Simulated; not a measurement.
Species: C$_{2}$H$_{2}$BrF, charge 0, singlet. C2H2BrF (SMILES Br/C=C\F).
B3LYP-D3(BJ)/def2-TZVP minimum from the program:
```xyz
6

F     -2.1820    -0.2564     0.2320
C     -1.5670     0.9293     0.1778
C     -0.2613     1.0654     0.0388
Br     0.9333    -0.3848    -0.1042
H     -2.2479     1.7665     0.2595
H      0.1915     2.0428     0.0000
```

Atomisation energy term by term, kcal/mol (programs: the program). UHF or UKS for unpaired electrons; spin-orbit terms are left out. Correlated methods leave the cores frozen (noble-gas shells, and filled d and f shells in the p block). No relativity. CBS(X,Y): correlation extrapolated as X^-3, Hartree-Fock from the larger set (Q,5: extrapolated as (X+1)exp(-9√X)). A bracket is a step between two methods taken in the basis named. For partners of very few electrons the exact lower level stands in for a higher one. Spin-orbit terms, left out, reach several kcal/mol for Br and I, and more for heavier atoms.

```tsv
term	basis	kcal/mol
Hartree-Fock	CBS(cc-pVQZ,cc-pV5Z)	374.42
CCSD correlation	CBS(cc-pVQZ,cc-pV5Z)	148.17
(T)	CBS(cc-pVQZ,cc-pV5Z)	13.40
CCSDT(Q) - CCSD(T)	cc-pVDZ	0.70
sum: De		536.7
```
